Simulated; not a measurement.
Question: All-electron atom: Th VI in [Xe] 4f14 5d8 6s2 6p5 7p2 (not the ground configuration). All-electron calculation, Dirac Kohn-Sham, LDA (Slater exchange, VWN5 correlation), spin-unpolarised, spherical densities, finite nucleus; open shells fill j = l - 1/2 first; Fermi nuclear charge, rms radius 5.7848 fm. Program: a radial shooting solver on a logarithmic mesh with Libxc functionals. Some entries of the table are withheld. Estimate them.

orbital,occ.,eigenvalue (eV),<r^2> (bohr^2),r(max) (bohr)
1s1/2,2,-109660.3,0.0002791,0.008460
2s1/2,2,-20380.15,0.004125,(1)
2p1/2,2,(2),0.002851,0.03602
2p3/2,4,(3),0.004019,0.04470
3s1/2,2,-5164.295,0.02667,0.1416
3p1/2,2,-4834.285,0.02399,0.1312
3p3/2,4,-4048.980,0.03015,0.1485
3d3/2,4,-3513.092,0.02268,(4)
3d5/2,6,-3351.746,0.02432,(5)
4s1/2,2,-1353.900,0.1244,0.3156
4p1/2,2,-1205.462,0.1243,0.3116
4p3/2,4,-1002.625,0.1526,0.3456
4d3/2,4,-762.4450,0.1529,0.3337
4d5/2,6,-724.8777,0.1620,0.3436
4f5/2,6,-409.4522,0.1581,0.2936
4f7/2,8,-399.8549,0.1627,0.2979
5s1/2,2,-354.6415,0.5376,0.6589
5p1/2,2,-297.3971,0.5849,(6)
5p3/2,4,-249.4643,0.7135,(7)
5d3/2,4,-164.2916,0.8965,0.8120
5d5/2,4,-156.9611,0.9481,0.8349
6s1/2,2,-105.4653,2.289,1.359
6p1/2,2,-86.7491,2.695,1.459
6p3/2,3,-76.0752,3.259,1.608
6d3/2,0,(8),4.882,1.927
6d5/2,0,(9),5.126,1.978
7s1/2,0,-43.6971,8.661,(10)
7p1/2,2,-37.3554,10.41,2.989
7p3/2,0,-34.3061,12.05,3.241

Answer: 
(1) 2s1/2 r(max) (bohr): 0.05024
(2) 2p1/2 eigenvalue (eV): -19664.67
(3) 2p3/2 eigenvalue (eV): -16235.73
(4) 3d3/2 r(max) (bohr): 0.1143
(5) 3d5/2 r(max) (bohr): 0.1190
(6) 5p1/2 r(max) (bohr): 0.6788
(7) 5p3/2 r(max) (bohr): 0.7494
(8) 6d3/2 eigenvalue (eV): -50.9789
(9) 6d5/2 eigenvalue (eV): -49.5865
(10) 7s1/2 r(max) (bohr): 2.722

The run behind this took 0.2 s on one thread (processor not recorded).
